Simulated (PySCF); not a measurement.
Here is a job for PySCF.
```python
from pyscf import gto, scf, dft

mol = gto.M(
    atom='''
F    -1.55699791   -1.01206517    0.07374414
C    -0.85015423    0.02709998    0.00640006
F    -1.49079797    1.10534875   -0.09839782
Br    0.92945966   -0.02863292    0.00524237
''',
    basis='sto-3g',
    charge=1,
    verbose=4,
    symmetry=True,
)

mf = dft.RKS(mol)
mf.xc = 'tpss'
mf.kernel()
mf.analyze()
```

Question: Give the number of basis functions at the level TPSS/STO-3G run with PySCF.

Answer: 33

Question: What is the computed nuclear repulsion energy (TPSS/STO-3G)?

Answer: 252.6302 Eh

Question: Estimate the HOMO-LUMO gap that TPSS/STO-3G returns for this input.

Answer: 4.20 eV

Question: What HOMO energy does TPSS/STO-3G give?

Answer: -13.11 eV

Question: What is the computed total energy (TPSS/STO-3G)?

Answer: -2780.1341 Eh
